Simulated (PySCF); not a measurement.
All values below come from PySCF with PBE-D3(BJ)/def2-TZVP // TPSS-D3(BJ)/def2-SVP. Gas-phase values, no solvent. 

Reference species: [Zr(CH3)4] (neutral, multiplicity 1).

```
Item                                      Value
-------------------------------------  --------
charge on the central atom (Mulliken)    1.40 e
coordination number                           4
HOMO                                   -6.11 eV
HOMO–LUMO gap                           4.28 eV
```

Changed species: [Ta(=O)(CH3)3] (M = Ta, oxo; the reference has M = Zr).

Give the shifts of the charge on the central atom (Mulliken), coordination number, HOMO and HOMO–LUMO gap.

the charge on the central atom (Mulliken) falls by 0.25 e, to 1.15 e; the coordination number is nearly the same; the HOMO decreases by 0.64 eV, to -6.75 eV; the HOMO–LUMO gap increases by 0.23 eV, to 4.51 eV.
